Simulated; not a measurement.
Reaction (isomerisation): `BCB(C)C` → `BB(C)CC`

Program: an electronic-structure code. Geometries: PBE0-D4/def2-TZVP. ΔE: electronic, gas phase. CCSD(T)/CBS adds triple-zeta CCSD(T) − MP2 to the extrapolated MP2 energy (def2 sets, frozen cores). Each species was taken in one conformer, which may not be the lowest.

```json
{"level": "HF/def2-QZVPP", "ΔE (kJ/mol)": "84.1"}
{"level": "SCS-MP2/def2-QZVPP", "ΔE (kJ/mol)": "92.3"}
```

(1) What does CCSD(T)/CBS give? (An estimate is asked.)

Largest T1 diagnostic among the species: 0.011.

## Answers

(1) The program gave: +91.1 kJ/mol. The listed levels differ from it by -7.0, 1.2 kJ/mol.

In def2-TZVPP, CCSD(T) changes the Hartree–Fock value by +7.0 kJ/mol (the triples alone add +1.8 kJ/mol) and MP2 changes it by +14.0 kJ/mol.

CCSD(T)/CBS has its own doubt, a few kJ/mol and more with outer-core shells, so smaller differences from it don't rank the levels.

Wall times of runs on species here (15 atoms): PBE0-D4/def2-TZVPP single point (2 runs), 3.4 to 4.7 s each; CCSD(T)/def2-TZVPP single point (2 runs), 15 to 16 min each. They ran on 4 threads of Arm Neoverse V1. The hosts were shared, and the program was a development build.
